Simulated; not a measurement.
Results of a calculation; reference values are marked as such.
Species: the nobelium ion No3+. Configuration: [Rn] 5f13. Level of theory: scalar-relativistic Kohn-Sham, SOGGA, spin-polarised, spherical densities, point nucleus; open shells are filled with parallel spins first (spin-orbit coupling, left out, can overturn this in heavy ions) (a radial shooting solver on a logarithmic mesh with Libxc functionals).

Unscreened Slater integrals over Kohn-Sham orbitals (cm^-1). They are taken over the spin-up orbitals. Empty in this configuration: 7s.

integral,value
"F0(5f,5f)",198920
"F2(5f,5f)",98624
"F4(5f,5f)",64464
"F6(5f,5f)",47376
"F0(5f,6p)",150960
"F2(5f,6p)",64261
"G2(5f,6p)",39409
"G4(5f,6p)",29429
"F0(5f,6s)",177560
"G3(5f,6s)",53347
"F0(5f,7s)",87406
"G3(5f,7s)",5230.5
"F0(6p,6p)",131520
"F2(6p,6p)",72047
"F0(6p,6s)",144910
"G1(6p,6s)",87307
"F0(6p,7s)",83362
"G1(6p,7s)",10321
"F0(6s,6s)",165850
"F0(6s,7s)",85920
"G0(6s,7s)",3972.3
"F0(7s,7s)",69497

Derived for the open shells (J is the average intra-shell exchange parameter used in DFT+U). 5f: F4/F2 = 0.654, F6/F2 = 0.480, J = (286 F2 + 195 F4 + 250 F6)/6435 = 8177 cm^-1.

Timing: the run behind this took 0.58 s of wall time on one thread (processor not recorded).
